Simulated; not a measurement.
One change: `B[SiH2]CS` becomes `B[SiH2]CBr`.

PBE0-D4/def2-TZVP geometries, multiplicity 1. Each molecule was computed in one conformer, which needn't be the lowest.

Scalar relativity is left out up to krypton.

```tsv
property	`B[SiH2]CS`
LUMO energy (B3LYP/def2-TZVPP) / eV	-2.74
size of the dipole moment (B3LYP/def2-TZVPP) / D	1.83
HOMO–LUMO gap (PBE0/def2-TZVPP) / eV	4.31
HOMO energy (PBE/def2-TZVPP) / eV	-5.63
LUMO energy (ωB97M-V/def2-TZVPP) / eV	-0.58
HOMO–LUMO gap (PBE/def2-TZVPP) / eV	2.09
```

(1) What does the change do to each property? (Best estimate.)

## Answers

(1) Computed: 
```csv
property,`B[SiH2]CBr`,shift
LUMO energy (B3LYP/def2-TZVPP) / eV,-2.83,-0.09
size of the dipole moment (B3LYP/def2-TZVPP) / D,2.02,0.19
HOMO–LUMO gap (PBE0/def2-TZVPP) / eV,4.97,0.66
HOMO energy (PBE/def2-TZVPP) / eV,-6.37,-0.74
LUMO energy (ωB97M-V/def2-TZVPP) / eV,-0.67,-0.09
HOMO–LUMO gap (PBE/def2-TZVPP) / eV,2.73,0.64
```

With PBE0 the HOMO falls by 0.75 eV and the LUMO falls by 0.09 eV, so the gap widens by about 0.66 eV. PBE moves the HOMO by -0.74 eV and ωB97M-V by -0.70 eV. Dipoles are sizes alone; their direction can turn.

B3LYP here is the variant with VWN-RPA as its local correlation; programs differ in this.

Spin–orbit coupling is left out; it splits and shifts lone-pair levels of the heavy atoms by tenths of an eV.

Wall-clock times of runs on species here (10 to 11 atoms): PBE0-D4/def2-TZVPP single point (2 runs), 3.2 to 6 s each on 2 to 4 threads; PBE0-D4/def2-TZVP vibrational analysis, 3.8 min on 2 threads. They ran on Arm Neoverse V1 or Arm Neoverse V2. The hosts were shared, so the times are rough. The program was a development build.
